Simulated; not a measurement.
Values are calculated unless marked as measured or tabulated.
Bk VI, 92 electrons, occupied as [Rn] 5f6. Code: a radial shooting solver on a logarithmic mesh with Libxc functionals. Model: scalar-relativistic Kohn-Sham, r2SCAN, spin-unpolarised, spherical densities, finite nucleus; meta-GGA in the generalised Kohn-Sham scheme; Fermi nuclear charge, rms radius 5.82 fm (estimated from 0.836 A^(1/3) + 0.57 fm).

Normalised radial functions P(r) = r R(r), r in bohr:

```
   r/bohr * 4f, o 5d, + 5f (the largest magnitude, 1.86, reaches the edge; | marks zero, & curves that meet)
0.0007949                             &
 0.001069                             &
 0.001425                             &
 0.001901                             &
 0.002536                             &
 0.003409                             &
 0.004547                             &
 0.006064                             &
 0.008088                             &
  0.01087                             &
   0.0145                             &o
  0.01934                             &o
   0.0258                             & o
  0.03469                             +* o
  0.04627                             +*   o
  0.06171                             |+ *   o
   0.0823                             | +   * o
   0.1107                             |   + o    *
   0.1476                             o     +           *
   0.1968                     o       |       +               *
   0.2625                  o          |      +                   *
    0.353                         o   | +                     *
   0.4708                        +    |        o      *
   0.6279                 +           |       *         o
   0.8375              +              | *               o
    1.126               +             *          o
    1.502                    +        *   o
    2.003                        +    *o
    2.672                           + &
    3.592                             &
    4.791                             &
```

4f: eigenvalue -560.50 eV, 0 radial nodes, <r> = 0.321 bohr, 90 % of the charge inside 0.494 bohr. 5d: eigenvalue -188.58 eV, 2 radial nodes at r = 0.145, 0.392 bohr, <r> = 0.782 bohr, 90 % of the charge inside 1.13 bohr. 5f: eigenvalue -64.436 eV, 1 radial node at r = 0.391 bohr, <r> = 1.07 bohr, 90 % of the charge inside 1.66 bohr.

The calculation behind this took 0.17 s of wall time on one thread (processor not recorded).
